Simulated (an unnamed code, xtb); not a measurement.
C4H9ClGeO: 4 structures ranked

4 gas-phase structures of C4H9ClGeO, from a drawn sample of its isomers (lower ones may exist). Each was relaxed with GFN2-xTB; where two conformers were screened, the lower at r2SCAN-D4/def2-SVP is listed:

A. `C[C](C)(C=O)[GeH2][Cl]`, a singlet
B. `Cl[CH2][Ge@@H]1[CH2]CC[O]1`, a singlet
C. `C=C[CH2][Ge@H]([Cl])[O]C`, a singlet
D. `Cl[CH2][GeH2][O]C1CC1`, a singlet

Task: Make a reasoned guess at their ranking by r2SCAN-D4/def2-SVP single-point energy.

Result: Calculated order at r2SCAN-D4/def2-SVP: A (0.0), C (1.2), B (12.8), D (43.2) kcal/mol. CCSD(T)/def2-SVP + ΔMP2/def2-TZVPP after further relaxation puts C lowest instead.

Energies above the lowest of each column, in kcal/mol; the last columns are at PBE-D3(BJ)/def2-SVP geometries and were run for some of them only (a dash: not run or not comparable):

```
structure  GFN2-xTB  HF/STO-3G  r2SCAN-D4/def2-SVP  PBE-D3(BJ)/def2-SVP  CCSD(T)/def2-SVP + ΔMP2/def2-TZVPP
        A       0.0        9.1                 0.0                  0.0                                 2.6
        C       0.8        9.8                 1.2                  3.5                                 0.0
        B      14.3        0.0                12.8                 14.4                                12.5
        D      27.8       44.4                43.2                    –                                   –
```

CCSD(T)/def2-SVP + ΔMP2/def2-TZVPP puts C lowest of those it was run on; GFN2-xTB picks A, HF/STO-3G picks B, r2SCAN-D4/def2-SVP picks A, PBE-D3(BJ)/def2-SVP picks A. CCSD(T)/def2-SVP + ΔMP2/def2-TZVPP orders those it was run on as C (0.0), A (2.6), B (12.5) kcal/mol. Flexible structures stand in one conformer each, not always the lowest. Frequencies (GFN2-xTB) were run for A, B, C alone. The ΔMP2 step shifts differences by up to 7.7 kcal/mol, which makes them less sure. ΔMP2 is the change of the MP2 energy from the smaller to the larger basis.

Over these structures GFN2-xTB departs from r2SCAN-D4/def2-SVP by 5.9 kcal/mol on average once a common shift is removed. The r2SCAN-D4/def2-SVP energy: about 3 s on a shared host. (unnamed code, xtb 6.7.1.)

Hardware used for the timed runs behind this: 4 threads of Arm Neoverse V1. The machines were shared with other jobs. The unnamed code was a development build.
